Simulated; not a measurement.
The numbers below are computed, except where a source is named.
Th2+, 88 electrons, occupied as [Rn] 5f1 6d1.

Level of theory: scalar-relativistic Kohn-Sham, exchange-only PBE, spin-polarised, spherical densities, point nucleus; open shells are filled with parallel spins first (spin-orbit coupling, left out, can overturn this in heavy ions) (a radial shooting solver on a logarithmic mesh with Libxc functionals).

Energy parts (eV):
| part | energy |
|---|---|
| total | -719508.89 |
| kinetic | 839872.73 |
| electron-nucleus | -1815037.44 |
| Hartree | 267841.13 |
| exchange | -12185.31 |

Orbitals (lengths in bohr, moments of r in powers of bohr; r(90%) holds 90 % of the orbital's charge):
orbital  occ.  eigenvalue (eV)  r(90%)       <r^4>
1s up       1        -110073.2  0.0260   2.192e-07
1s down     1        -110073.2  0.0260   2.192e-07
2s up       1        -20417.10  0.0924  0.00003037
2s down     1        -20417.09  0.0924  0.00003037
2p up       3        -17077.94  0.0897  0.00002714
2p down     3        -17077.93  0.0897  0.00002714
3s up       1        -5122.103   0.224    0.001074
3s down     1        -5122.033   0.224    0.001074
3p up       3        -4190.331   0.234    0.001264
3p down     3        -4190.259   0.234    0.001264
3d up       5        -3357.103   0.220   0.0009742
3d down     5        -3357.042   0.220   0.0009741
4s up       1        -1292.857   0.474     0.02203
4s down     1        -1292.801   0.474     0.02203
4p up       3        -988.3946   0.515     0.03039
4p down     3        -988.3476   0.515     0.03039
4d up       5        -673.4748   0.549     0.03863
4d down     5        -673.4230   0.549     0.03863
4f up       7        -336.2578   0.576     0.04692
4f down     7        -336.1801   0.576     0.04688
5s up       1        -290.4202   0.985      0.4155
5s down     1        -290.1330   0.985      0.4146
5p up       3        -197.8431    1.12      0.6890
5p down     3        -197.4569    1.12      0.6869
5d up       5         -98.5259    1.36       1.494
5d down     5         -98.0074    1.36       1.483
5f up       1         -12.9870    2.80       29.63
5f down     0         -12.0976    2.77       28.48
6s up       1         -55.2172    2.21       10.38
6s down     1         -54.3229    2.20       10.26
6p up       3         -33.3227    2.75       24.72
6p down     3         -32.2766    2.74       24.51
6d up       1         -13.4648    4.39       156.0
6d down     0         -12.3657    4.41       159.8

The highest occupied level is 5f up at -12.987 eV. For comparison, the ionisation energy in NIST's Atomic Spectra Database is 18.32 eV (semi-empirical). In exact Kohn-Sham theory the highest level is minus the ionisation energy, but local and semilocal functionals leave it too shallow, through self-interaction and a potential that decays too fast; potentials with the right tail come closer.

Run time: the run behind this took 0.49 s (wall time) on one thread (processor not recorded).
